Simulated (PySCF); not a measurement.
Predicted microwave data (PBE0-D3(BJ)/def2-SVP geometry optimisation, gas phase (PySCF 2.14.0)) for one isomer of C3H7B:

```
Rotational constants : A = 9908, B = 8307, C = 4649 MHz
Dipole components    : |μa| = 0.79 D, |μb| = 0.87 D, |μc| = 0.00 D
Inertial defect      : -3.13 u·Å²
κ                    : 0.39
```

Question: Which structure is it? (One computed conformer of each.)
A. `[BH2:1][CH2:2][CH:3]=[CH2:4]` with H–B1–C2–C3 -22° and 164°, B1–C2–C3–C4 -130°
B. `BC(C)=C`
C. `[BH2:1][CH:2]1[CH2:3][CH2:4]1` with H–B1–C2–C3 35° and -145°

Answer: B. It is BC(=C)C, an asymmetric top. The candidates at the same level (rigid rotor, commonest isotopes):

| SMILES | A (MHz) | B (MHz) | C (MHz) | μa (D) | μb (D) | μc (D) | Δ (u·Å²) | point group | rotor |
| --- | --- | --- | --- | --- | --- | --- | --- | --- | --- |
| BC(=C)C | 9908 | 8307 | 4649 | 0.79 | 0.87 | 0.00 | -3.13 | – | asymmetric top |
| BC1CC1 | 16109 | 6582 | 6000 | 1.26 | 0.01 | 0.32 | -23.92 | – | asymmetric top |
| BCC=C | 26868 | 4187 | 3976 | 0.03 | 0.34 | 0.44 | -12.42 | C1 | near-prolate asymmetric top |

`BC1CC1` has A 63 % too high; `BCC=C` has A 171 % too high. No structure here is proved a minimum.

Time and hardware: 3 timed runs behind this (PBE0-D3(BJ)/def2-SVP geometry optimisation; inputs of 11 atoms) took 8.1 to 32 s of wall time each, on one thread of Intel Xeon 6975P-C (where recorded). Some hosts were shared with other jobs, which can slow a run.
